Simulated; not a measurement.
Results of a calculation; reference values are marked as such.
Mt, configuration [Rn] 5f14 6d5 7s1.5 7p2.5 (fractional occupations, a model configuration). Level of theory: scalar-relativistic Kohn-Sham, PBEsol, spin-unpolarised, spherical densities, finite nucleus; Fermi nuclear charge, rms radius 6.02 fm (estimated from 0.836 A^(1/3) + 0.57 fm) (a radial shooting solver on a logarithmic mesh with Libxc functionals).

Radial electron density D(r) = 4 pi r^2 rho(r):

| r (bohr) | D(r) (e/bohr) |
|---|---|
| 0.002343 | 120.9 |
| 0.003227 | 146.3 |
| 0.00448 | 164.9 |
| 0.006169 | 169.0 |
| 0.008564 | 157.7 |
| 0.01179 | 143.9 |
| 0.01637 | 152.4 |
| 0.02255 | 192.4 |
| 0.0313 | 226.0 |
| 0.0431 | 204.5 |
| 0.05983 | 179.4 |
| 0.0824 | 215.9 |
| 0.1144 | 203.9 |
| 0.1575 | 151.1 |
| 0.2187 | 173.3 |
| 0.3011 | 119.8 |
| 0.418 | 68.00 |
| 0.5757 | 67.22 |
| 0.7991 | 40.54 |
| 1.101 | 21.42 |
| 1.528 | 9.829 |
| 2.104 | 4.272 |
| 2.921 | 2.036 |
| 4.022 | 0.8708 |
| 5.583 | 0.2454 |
| 7.689 | 0.03737 |
| 10.67 | 0.002120 |

D(r) has 5 maxima, at r = 0.00569, 0.0326, 0.0944, 0.222, 0.511 bohr, and minima at 0.0129, 0.0579, 0.161, 0.428 bohr, inside which lie 1.78, 10.59, 30.31, 62.85 electrons.

Timing: the calculation behind this needed 0.21 s (wall time) on one thread (processor not recorded).
